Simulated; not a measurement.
Species: Tb+. Configuration: [Kr] 4d10 4f9 5s1.5 5p6 6s1.5 (fractional occupations, a model configuration).

Calculated with a radial shooting solver on a logarithmic mesh with Libxc functionals: scalar-relativistic Kohn-Sham, XLYP, spin-polarised, spherical densities, finite nucleus; open shells are filled with parallel spins first (spin-orbit coupling, left out, can overturn this in heavy ions); Fermi nuclear charge, rms radius 5.06 fm.

Energy parts (hartree):
total: -11708.7514
kinetic: 12600.5841
electron-nucleus: -28590.6077
Hartree: 4538.6656
exchange-correlation: -257.3934

Orbitals (lengths in bohr, moments of r in powers of bohr):
[
 {"orbital": "1s up", "occ.": "1", "eigenvalue (hartree)": "-1906.217", "<1/r>": "73.09"},
 {"orbital": "1s down", "occ.": "1", "eigenvalue (hartree)": "-1906.214", "<1/r>": "73.09"},
 {"orbital": "2s up", "occ.": "1", "eigenvalue (hartree)": "-316.2713", "<1/r>": "16.97"},
 {"orbital": "2s down", "occ.": "1", "eigenvalue (hartree)": "-316.2685", "<1/r>": "16.97"},
 {"orbital": "2p up", "occ.": "3", "eigenvalue (hartree)": "-281.1070", "<1/r>": "15.81"},
 {"orbital": "2p down", "occ.": "3", "eigenvalue (hartree)": "-281.1046", "<1/r>": "15.81"},
 {"orbital": "3s up", "occ.": "1", "eigenvalue (hartree)": "-70.41383", "<1/r>": "6.235"},
 {"orbital": "3s down", "occ.": "1", "eigenvalue (hartree)": "-70.34461", "<1/r>": "6.239"},
 {"orbital": "3p up", "occ.": "3", "eigenvalue (hartree)": "-59.56746", "<1/r>": "5.853"},
 {"orbital": "3p down", "occ.": "3", "eigenvalue (hartree)": "-59.49850", "<1/r>": "5.858"},
 {"orbital": "3d up", "occ.": "5", "eigenvalue (hartree)": "-45.41879", "<1/r>": "5.553"},
 {"orbital": "3d down", "occ.": "5", "eigenvalue (hartree)": "-45.36556", "<1/r>": "5.558"},
 {"orbital": "4s up", "occ.": "1", "eigenvalue (hartree)": "-14.26597", "<1/r>": "2.628"},
 {"orbital": "4s down", "occ.": "1", "eigenvalue (hartree)": "-14.10580", "<1/r>": "2.627"},
 {"orbital": "4p up", "occ.": "3", "eigenvalue (hartree)": "-10.69553", "<1/r>": "2.412"},
 {"orbital": "4p down", "occ.": "3", "eigenvalue (hartree)": "-10.53686", "<1/r>": "2.411"},
 {"orbital": "4d up", "occ.": "5", "eigenvalue (hartree)": "-5.79419", "<1/r>": "2.124"},
 {"orbital": "4d down", "occ.": "5", "eigenvalue (hartree)": "-5.63713", "<1/r>": "2.122"},
 {"orbital": "4f up", "occ.": "7", "eigenvalue (hartree)": "-0.49941", "<1/r>": "1.533"},
 {"orbital": "4f down", "occ.": "2", "eigenvalue (hartree)": "-0.35929", "<1/r>": "1.493"},
 {"orbital": "5s up", "occ.": "1", "eigenvalue (hartree)": "-2.11403", "<1/r>": "1.010"},
 {"orbital": "5s down", "occ.": "0.5", "eigenvalue (hartree)": "-2.01826", "<1/r>": "0.9958"},
 {"orbital": "5p up", "occ.": "3", "eigenvalue (hartree)": "-1.26077", "<1/r>": "0.8483"},
 {"orbital": "5p down", "occ.": "3", "eigenvalue (hartree)": "-1.18768", "<1/r>": "0.8302"},
 {"orbital": "5d up", "occ.": "0", "eigenvalue (hartree)": "-0.31795", "<1/r>": "0.5097"},
 {"orbital": "5d down", "occ.": "0", "eigenvalue (hartree)": "-0.28781", "<1/r>": "0.4850"},
 {"orbital": "6s up", "occ.": "1", "eigenvalue (hartree)": "-0.35809", "<1/r>": "0.3510"},
 {"orbital": "6s down", "occ.": "0.5", "eigenvalue (hartree)": "-0.34059", "<1/r>": "0.3440"},
 {"orbital": "6p up", "occ.": "0", "eigenvalue (hartree)": "-0.22133", "<1/r>": "0.2717"},
 {"orbital": "6p down", "occ.": "0", "eigenvalue (hartree)": "-0.20943", "<1/r>": "0.2633"}
]

The highest occupied level is 6s down at -9.268 eV. Spin moment in Bohr magnetons: 6. The electron density at the nucleus is 7.206e+05 e/bohr^3 (large components only). The density falls to 0.001 e/bohr^3 at r = 4.67 bohr.

Timing: the run behind this took 0.37 s of wall time on one thread (processor not recorded).
